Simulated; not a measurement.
The numbers below are computed, except where a source is named.
Q: Neutral meitnerium, 109 electrons, occupied as [Rn] 5f14 6d7 7s1 7d1 (a chosen configuration; the ground configuration is not known). Level of theory: scalar-relativistic Kohn-Sham, SCAN, spin-polarised, spherical densities, finite nucleus; open shells are filled with parallel spins first (spin-orbit coupling, left out, can overturn this in heavy ions); meta-GGA in the generalised Kohn-Sham scheme; Fermi nuclear charge, rms radius 6.02 fm (estimated from 0.836 A^(1/3) + 0.57 fm) (a radial shooting solver on a logarithmic mesh with Libxc functionals). Some entries of the table are withheld. Estimate them.

orbital,occ.,eigenvalue (hartree),<1/r> (bohr^-1)
1s up,1,-6565.199,174.5
1s down,1,-6565.198,174.5
2s up,1,-1320.352,41.25
2s down,1,-1320.349,41.25
2p up,3,-1011.095,30.23
2p down,3,-1011.092,30.23
3s up,1,-351.8038,14.81
3s down,1,-351.8026,14.81
3p up,3,-268.7499,11.82
3p down,3,-268.7485,11.82
3d up,5,-215.1605,10.67
3d down,5,-215.1580,10.67
4s up,1,-99.22299,6.472
4s down,1,-99.21907,6.472
4p up,3,-72.27365,5.353
4p down,3,-72.27073,5.353
4d up,5,-51.77330,4.795
4d down,5,-51.76952,4.795
4f up,7,-32.34920,4.438
4f down,7,-32.34513,4.438
5s up,1,-25.02234,3.039
5s down,1,-25.01329,3.039
5p up,3,-16.17904,2.520
5p down,3,-16.17299,2.520
5d up,5,-8.80627,2.149
5d down,5,-8.79970,2.149
6s up,1,-4.30334,1.347
6s down,1,-4.26453,1.351
6p up,3,-2.08792,(1)
5f up,7,-2.05587,1.679
5f down,7,-2.03941,1.685
6p down,3,-2.03448,(2)
7s up,1,-0.50370,0.4932
6d up,5,(3),0.6720
6d down,2,(4),0.6799
7d up,1,-0.02582,0.1120

A: 
(1) 6p up <1/r> (bohr^-1): 1.028
(2) 6p down <1/r> (bohr^-1): 1.031
(3) 6d up eigenvalue (hartree): -0.44786
(4) 6d down eigenvalue (hartree): -0.37326

Timing: the run behind this took 0.38 s on one thread (processor not recorded).
